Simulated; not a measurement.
```yaml
crystal:
  periodic: [false, false, false]
  atoms:
    - {symbol: O, position_ang: [-2.095446, 0.086832, 0.355383]}
    - {symbol: Al, position_ang: [-0.804090, -0.037419, 0.148201]}
    - {symbol: C, position_ang: [0.052258, 0.638141, -0.427315]}
    - {symbol: Si, position_ang: [0.540856, -0.378221, 0.010667]}
    - {symbol: O, position_ang: [1.355889, -0.349998, 0.663993]}
    - {symbol: H, position_ang: [-2.442677, -0.236152, 0.683980]}
    - {symbol: H, position_ang: [0.086022, 1.206844, 0.022912]}
    - {symbol: H, position_ang: [0.219729, 0.926928, -1.184503]}
    - {symbol: H, position_ang: [0.815421, -1.126986, -0.648579]}
    - {symbol: H, position_ang: [2.133761, -0.657036, 0.374642]}
basis:
  gaussian: {orbitals: aug-cc-pVDZ, fitting: {mean_field: cc-pVTZ-jkfit}}
hamiltonian: {xc: {name: LC-wPBE}}
output: {forces: true}
```

```sh
$ dft run in.yaml --threads 4 --pin off --events-out ev --progress --plain --max-ram 10444MiB
```

It prints (some lines left out):

```
Functional definition: LC-wPBE
629 factors; integrals over basis functions are off by at most 2.5e-1 eV
629 factors; integrals over basis functions are off by at most 3.4e-2 eV
mean field evaluation 1: about -19563.0279 eV, gradient 1.3e2 eV
mean field evaluation 2: about -19568.6043 eV, gradient 1.1e2 eV
mean field evaluation 4: about -19591.1296 eV, gradient 4.3e0 eV
mean field evaluation 8: about -19591.1706 eV, gradient 8.6e-2 eV
mean field evaluation 16: about -19591.1707 eV, gradient 1.1e-4 eV
mean field -19591.17069618 eV, -719.9622437122 hartree, gradient 1.7e-5 eV, S^2 0.000000; 0 other end points of the search recorded, 0 dependent functions left out
reference -19591.17069627 eV, -719.9622437155 hartree; 27, 27 occupied and 141, 141 virtual orbitals, 629 factors
Total energy: -19591.17069627 eV, -719.9622437155 hartree
Atom 0 at    -2.095446     0.086832     0.355383 Å, force    27.015170    56.472741   -49.453138 eV/Å
Atom 1 at    -0.804090    -0.037419     0.148201 Å, force   -56.339951   -17.869683    23.501559 eV/Å
Atom 2 at     0.052258     0.638141    -0.427315 Å, force     4.782441    40.392336   -53.663566 eV/Å
Atom 3 at     0.540856    -0.378221     0.010667 Å, force   -32.887311   -48.354606   -45.857506 eV/Å
Atom 4 at     1.355889    -0.349998     0.663993 Å, force   100.770643     3.612462    81.241890 eV/Å
Atom 5 at    -2.442677    -0.236152     0.683980 Å, force   -59.833327   -53.449197    54.980625 eV/Å
Atom 6 at     0.086022     1.206844     0.022912 Å, force     0.803559    31.001762    23.275792 eV/Å
Atom 7 at     0.219729     0.926928    -1.184503 Å, force     4.738533     7.314081   -16.813538 eV/Å
Atom 8 at     0.815421    -1.126986    -0.648579 Å, force     5.139537   -17.925337   -17.850727 eV/Å
Atom 9 at     2.133761    -0.657036     0.374642 Å, force     5.810705    -1.194560     0.638608 eV/Å
Dipole moment:     0.496059     0.278778    -0.150616 e Å
```

In this input the geometry is squeezed to about two thirds of its size. The calculation finished and met its thresholds. The result belongs to that input, not to the molecule as meant.
